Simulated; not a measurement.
Isolated molecules relaxed with PBE0-D4/def2-TZVP; ΔE leaves out vibrations. CCSD(T)/CBS is the MP2 limit (def2-TZVPP, def2-QZVPP) plus CCSD(T) − MP2 in def2-TZVPP, frozen cores. Functionals use def2-TZVPP. No spin–orbit coupling; open shells (•) take unrestricted orbitals. For Ga outer-core shells are correlated without core-valence functions, which leaves a few kJ/mol of doubt a bond. Scalar relativity is left out up to krypton. Each species was taken in one conformer, which may not be the lowest.

Consider the homolysis of the C–O bond: `FC(F)(F)C[O][GaH2]` → `[CH2]C(F)(F)F`• + `[O][GaH2]`•.

| level | ΔE (kJ/mol) |
| --- | --- |
| BHLYP | 364.3 |
| RPA@PBE/def2-TZVPP | 397.7 |

(1) What does CCSD(T)/CBS give? (Best estimate.)

Largest T1 diagnostic among the species: 0.019.

## Answers

(1) The program gave: +421.6 kJ/mol. The listed levels differ from it by -57.3, -23.9 kJ/mol.

Leaving LDA and LC-ωPBE aside and taking each functional with its dispersion term where it has one, the values, not all of them listed here, spread over 37.8 kJ/mol, from r2SCAN0-D4 to ωB97M-V. LDA lies +95.3 kJ/mol from PBE without D4, its usual overbinding. In def2-TZVPP, CCSD(T) changes the Hartree–Fock value by +159.9 kJ/mol (the triples alone add +13.6 kJ/mol) and MP2 changes it by +198.2 kJ/mol; breaking electron pairs costs correlation energy, which Hartree–Fock lacks.

CCSD(T)/CBS has its own doubt, a few kJ/mol and more with outer-core shells, so smaller differences from it don't rank the levels.

Wall times of runs on species here (4 to 11 atoms): LC-wPBE/def2-TZVPP single point (2 runs), 3.5 to 3.8 s each on 4 threads; PBE0-D4/def2-TZVP vibrational analysis (3 runs), 30 s to 4.6 min each on 2 to 4 threads. The processor was Arm Neoverse V2 (where recorded). Some hosts were shared, so the times are rough. The program was a development build.
